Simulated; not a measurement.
The numbers below are computed, except where a source is named.
Species: V4+. Configuration: [Ar] 3d1. Code: a radial shooting solver on a logarithmic mesh with Libxc functionals. Model: Dirac Kohn-Sham, PBE, spin-unpolarised, spherical densities, finite nucleus; open shells are shared between the two j in proportion to 2j + 1; Fermi nuclear charge, rms radius 3.6002 fm.

Unscreened Slater integrals over Kohn-Sham orbitals (eV). Large and small components are both included.

integral,value
"F0(3d5/2,3d5/2)",22.970
"F2(3d5/2,3d5/2)",11.046
"F4(3d5/2,3d5/2)",6.9605
"F0(3d5/2,3d3/2)",22.992
"F2(3d5/2,3d3/2)",11.054
"G2(3d5/2,3d3/2)",11.048
"G4(3d5/2,3d3/2)",6.9618
"F0(3d5/2,3p3/2)",23.989
"F2(3d5/2,3p3/2)",11.663
"G1(3d5/2,3p3/2)",14.406
"G3(3d5/2,3p3/2)",8.8528
"F0(3d5/2,3p1/2)",24.071
"G3(3d5/2,3p1/2)",8.8822
"F0(3d3/2,3d3/2)",23.014
"F2(3d3/2,3d3/2)",11.063
"F0(3d3/2,3p3/2)",24.013
"F2(3d3/2,3p3/2)",11.672
"G1(3d3/2,3p3/2)",14.411
"G3(3d3/2,3p3/2)",8.8565
"F0(3d3/2,3p1/2)",24.095
"G1(3d3/2,3p1/2)",14.481
"F0(3p3/2,3p3/2)",25.280
"F2(3p3/2,3p3/2)",12.772
"F0(3p3/2,3p1/2)",25.371
"G2(3p3/2,3p1/2)",12.809
"F0(3p1/2,3p1/2)",25.463

The run behind this needed 0.07 s of wall time on one thread of Arm Neoverse V2. The host was shared with other jobs.
